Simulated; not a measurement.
The numbers below are computed, except where a source is named.
All-electron atom: Sr3+ in [Ar] 3d10 4s2 4p4 5s1 (not the ground configuration). Code: a radial shooting solver on a logarithmic mesh with Libxc functionals. Model: scalar-relativistic Kohn-Sham, r2SCAN, spin-polarised, spherical densities, finite nucleus; open shells are filled with parallel spins first (spin-orbit coupling, left out, can overturn this in heavy ions); meta-GGA in the generalised Kohn-Sham scheme; Fermi nuclear charge, rms radius 4.224 fm.

X-ray form factor f0, the Fourier transform of the density (f0(0) = 35):

sin(theta)/lambda (1/angstrom)  f0 (electrons)
0.05                                    34.479
0.1                                     33.114
0.15                                    31.323
0.2                                     29.431
0.25                                    27.583
0.3                                     25.824
0.4                                     22.650
0.5                                     19.978
0.6                                     17.697
0.8                                     13.835
1                                       10.789
1.25                                     8.229
1.5                                      6.764
2                                        5.314

The calculation behind this took 0.18 s of wall time on one thread (processor not recorded).
